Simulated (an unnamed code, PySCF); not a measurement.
Reaction (SMILES): FC1(F)C=CO1 [2,2-difluorooxete] + 5 C (CH4) + O (H2O) → C=C (C2H4) [ethene] + CC (C2H6) [ethane] + 2 CF (CH3F) [fluoromethane] + 2 CO (CH4O) [methanol]
Each molecule is optimised on its own at B3LYP-D3(BJ)/def2-TZVP (unnamed code), one conformer each, not searched for the lowest. Frequencies are from the unnamed code or PySCF.
Geometry of the first species:
```xyz
8

F     -1.2427     0.4578    -0.8436
C     -0.3406     0.0812     0.0691
F     -1.0124    -0.2870     1.1654
C      0.9102     0.9143     0.2346
C      1.5609    -0.1447    -0.2326
O      0.4777    -1.0108    -0.4295
H      1.1268     1.9077     0.5781
H      2.5640    -0.4637    -0.4658
```

Wanted: bond separation energy (0 K, with B3LYP-D3(BJ) harmonic zero-point energies), in kJ/mol. Cores are frozen in the correlated levels unless marked. No spin-orbit coupling. Non-relativistic. CBS marks a two-point X^-3 extrapolation of the correlation energy; Hartree-Fock from the larger set. [CCSD(T)-MP2]/basis is that difference in the basis named.

```json
[
 {"level": "TPSSh/def2-TZVPD", "program": "PySCF", "bond separation energy (kJ/mol)": "[?]"},
 {"level": "r2SCANh-D4/def2-TZVPD", "program": "unnamed code + dftd4", "bond separation energy (kJ/mol)": "118.5"},
 {"level": "CAM-B3LYP-D4/def2-TZVPD", "program": "unnamed code + dftd4", "bond separation energy (kJ/mol)": "92.1"},
 {"level": "wB97X-V/def2-TZVPD", "program": "unnamed code", "bond separation energy (kJ/mol)": "[?]"},
 {"level": "RPA@PBE/cc-pVTZ", "program": "unnamed code", "bond separation energy (kJ/mol)": "101.4"},
 {"level": "SCS-MP2/aug-cc-pVDZ", "program": "unnamed code", "bond separation energy (kJ/mol)": "79.2"},
 {"level": "CCSD/6-31G*", "program": "unnamed code", "bond separation energy (kJ/mol)": "124.7"},
 {"level": "RI-MP2/CBS(cc-pVTZ,cc-pVQZ)+[CCSD(T)-MP2]/cc-pVTZ", "program": "unnamed code", "bond separation energy (kJ/mol)": "[?]"}
]
```

Q: What belongs in the gaps?

A: 
- TPSSh/def2-TZVPD, bond separation energy (kJ/mol): 96.7
- wB97X-V/def2-TZVPD, bond separation energy (kJ/mol): 100.6
- RI-MP2/CBS(cc-pVTZ,cc-pVQZ)+[CCSD(T)-MP2]/cc-pVTZ, bond separation energy (kJ/mol): 103.9
